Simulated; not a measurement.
`FC(F)(F)C1=CC(C(F)(F)F)=[O+][Zn-]([Cl])[O]1` + H–F → `[F][Zn-]1[O]C(C(F)(F)F)=CC(C(F)(F)F)=[O+]1` + HCl at 600 K and 1 bar (ligand exchange at a Zn–Cl bond).

Calculated with an electronic-structure code (gas phase, PBE0-D4/def2-TZVP geometries, no zero-point term in ΔE). CCSD(T)/CBS adds triple-zeta CCSD(T) − MP2 to the extrapolated MP2 energy (def2 sets, frozen cores). This one scheme is used for every species. Scalar relativity is left out up to krypton.

```csv
species,CCSD(T)/CBS energy (Eh),H − E (kJ/mol),S (J/(mol·K))
`FC(F)(F)C1=CC(C(F)(F)F)=[O+][Zn-]([Cl])[O]1`,-3178.21291,301.9,728.1
H–F,-100.39570,42.3,194.0
`[F][Zn-]1[O]C(C(F)(F)F)=CC(C(F)(F)F)=[O+]1`,-2818.20073,302.5,717.0
HCl,-460.38127,35.4,207.2
```

H − E and S are ideal-gas, rigid-rotor, harmonic terms from PBE0-D4/def2-TZVP. 1 Eh = 2625.50 kJ/mol, R = 8.31446 J/(mol·K).

Q: By hand: ΔE, ΔH, ΔS and ΔG.

A: ΔE = (-2818.20073) + (-460.38127) − (-3178.21291) − (-100.39570) = 0.02661 Eh = 69.9 kJ/mol. Δ(H − E) = 302.5 + 35.4 − 301.9 − 42.3 = -6.3, so ΔH = 63.6 kJ/mol. ΔS = 717.0 + 207.2 − 728.1 − 194.0 = 2.1 J/(mol·K). ΔG = 63.6 − 600 × (2.1)/1000 = 62.3 kJ/mol.

Q: By hand: the equilibrium constant, and the temperature at which ΔG would vanish if ΔH and ΔS stayed fixed.

A: log₁₀ K = −ΔG/(RT ln 10) = -5.4. ΔG = 0 at ΔH/ΔS = 30286 K, far beyond where these terms or the molecules hold.

The number of gas molecules stays the same, so ΔS is small and ΔH decides. A doubt of 5 kJ/mol in ΔE shifts log₁₀ K by 0.4 here. Modes under 60 cm⁻¹, often nearly free rotors, make the harmonic entropy too high. These are equilibria of isolated gas molecules and say nothing of rates. Largest T1 diagnostic: 0.016 (customary marks: 0.02 for closed shells, 0.045 for open ones).

Wall-clock times of runs on species here (2 to 16 atoms): PBE0-D4/def2-TZVP relaxation (4 runs), 0.65 to 77 s each on 2 to 11 threads, plus one NVIDIA H100 GPU for 2 of the runs; PBE0-D4/def2-TZVP vibrational analysis (4 runs), 1.2 s to 2.5 min each on 2 to 11 threads, plus one NVIDIA H100 GPU for 2 of the runs. The processor was AMD EPYC 7R13 (where recorded). Some hosts were shared with other jobs. The program was a development build.
